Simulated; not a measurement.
One change: `[CH3][AlH][C]1(O)BC1` becomes `OC1(O)BC1`.

PBE0-D4/def2-TZVP geometries, multiplicity 1. Each molecule was computed in one conformer, which needn't be the lowest.

| property | `[CH3][AlH][C]1(O)BC1` |
| --- | --- |
| LUMO energy (PBE/def2-TZVPP) / eV | -2.32 |
| HOMO–LUMO gap (B3LYP/def2-TZVPP) / eV | 5.06 |
| HOMO energy (ωB97M-V/def2-TZVPP) / eV | -9.07 |
| LUMO energy (PBE0/def2-TZVPP) / eV | -1.39 |
| HOMO energy (B3LYP/def2-TZVPP) / eV | -6.65 |
| HOMO energy (PBE0/def2-TZVPP) / eV | -6.87 |

Q: What does the change do to each property? (Estimate.)

A: The calculation gave: 
```
                             property  `OC1(O)BC1`  shift
    LUMO energy (PBE/def2-TZVPP) / eV        -2.63  -0.31
HOMO–LUMO gap (B3LYP/def2-TZVPP) / eV         4.98  -0.08
HOMO energy (ωB97M-V/def2-TZVPP) / eV        -9.30  -0.23
   LUMO energy (PBE0/def2-TZVPP) / eV        -1.60  -0.21
  HOMO energy (B3LYP/def2-TZVPP) / eV        -6.82  -0.17
   HOMO energy (PBE0/def2-TZVPP) / eV        -7.00  -0.13
```

With PBE0 the HOMO falls by 0.13 eV and the LUMO falls by 0.21 eV, so the gap narrows by about 0.08 eV. PBE moves the HOMO by 0.00 eV and ωB97M-V by -0.23 eV.

B3LYP here is the variant with VWN-RPA as its local correlation; programs differ in this.

Positive LUMOs are unbound, so they and the gaps depend on the basis.

Wall-clock times of runs on species here (10 to 14 atoms): PBE0-D4/def2-TZVPP single point (2 runs), 3 to 3.2 s each; PBE0-D4/def2-TZVP relaxation (2 runs), 44 s to 4.6 min each. They ran on 2 to 4 threads of Arm Neoverse V2 or Intel Xeon Platinum 8488C. The hosts were shared with other jobs. The program was a development build.
